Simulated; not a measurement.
Isolated molecules relaxed with PBE0-D4/def2-TZVP; ΔE leaves out vibrations. CBS: MP2 limit from def2 TZ/QZ plus the TZ coupled-cluster correction, frozen cores. DFT in def2-TZVPP. B3LYP here is the variant with VWN-RPA as its local correlation; programs differ in this. Scalar relativity is left out up to krypton. One conformer a species, not always the lowest.

Reaction (redistribution): `[BH2][Zn][CH2]C` + `CO[SiH](N)[SiH3]` → `BO[SiH](N)[SiH3]` + `C[CH2][Zn][CH3]`

CCSD(T)/CBS gives -252.1 kJ/mol.

Question: Another level gave -248.3 kJ/mol. Which?
A. ωB97X-V/def2-TZVPP
B. B3LYP-D4/def2-TZVPP
C. r2SCAN-D4/def2-TZVPP
D. MP2/def2-TZVPP

Answer: B. B3LYP-D4 -248.3, r2SCAN-D4 -252.8, ωB97X-V -243.8, MP2/def2-TZVPP -264.1 kJ/mol.

Largest T1 diagnostic among the species: 0.013.

In def2-TZVPP, CCSD(T) changes the Hartree–Fock value by −10.7 kJ/mol (the triples alone add −2.2 kJ/mol) and MP2 changes it by −23.6 kJ/mol.

CCSD(T)/CBS has its own doubt, a few kJ/mol, so smaller differences from it don't rank the levels.

Wall-clock times of runs on species here: CCSD(T)/def2-TZVPP single point (2 runs), 3.6 s to 4.7 min each. They ran on 2 to 4 threads of AMD EPYC 7R13 or Arm Neoverse V1, plus one NVIDIA H100 GPU for one of the runs. Shared hosts and GPUs; development build.
